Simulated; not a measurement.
Q: Valence configurations of neutral lawrencium (all share [Rn]). Calculated with a radial shooting solver on a logarithmic mesh with Libxc functionals: Dirac Kohn-Sham, PBE, spin-unpolarised, spherical densities, point nucleus; open shells are shared between the two j in proportion to 2j + 1. Order these by energy: 5f14 6d2 7p1; 5f13 6d0.5 7s1 7p2.5; 5f14 7s2 7p1; 5f14 6d0.5 7s2 7p0.5; 5f13 6d1 7s2 7p1; 5f13 7s2 7p2; 5f14 6d1 7s2; 5f13 6d1 7s1 7p2; 5f13.5 7s2 7p1.5; 5f12 6d2 7s2 7p1.

A: From the lowest, in eV above it: 5f14 6d1 7s2 0.000; 5f14 6d0.5 7s2 7p0.5 0.146; 5f14 7s2 7p1 0.493; 5f13.5 7s2 7p1.5 7.321; 5f14 6d2 7p1 7.894; 5f13 6d1 7s2 7p1 13.452; 5f13 7s2 7p2 15.959; 5f13 6d1 7s1 7p2 18.627; 5f13 6d0.5 7s1 7p2.5 20.032; 5f12 6d2 7s2 7p1 30.413. NIST lists [Rn] 5f14 7s2 7p1 as the ground configuration; this level of theory puts 5f14 6d1 7s2 lower, by 0.493 eV. The energies are those of spherical spin-averaged densities, not of single terms.

Time and hardware: 10 timed runs behind this needed 0.26 to 0.3 s of wall time each (median 0.28 s), on one thread (processor not recorded).
